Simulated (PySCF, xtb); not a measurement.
Se(OMe)(SeH) (CH₄OSe₂), SMILES [Se]([SeH])OC.

GFN2-xTB (xtb) at its own geometry gives an orbital gap of 3.63 eV and a dipole moment of 2.34 D.

Geometry: PBE0-D3(BJ)/def2-SVP. This is a generated structure with no PubChem entry under its InChIKey; it may be hypothetical. One conformer was computed; it need not be the lowest.

**Question.** What does r2SCAN/def2-TZVP run with PySCF give? (Estimate from the structure and the level; the computed values follow.)

**Answer.** gap 3.81 eV (levels -5.87 and -2.06 eV), dipole 1.86 D.
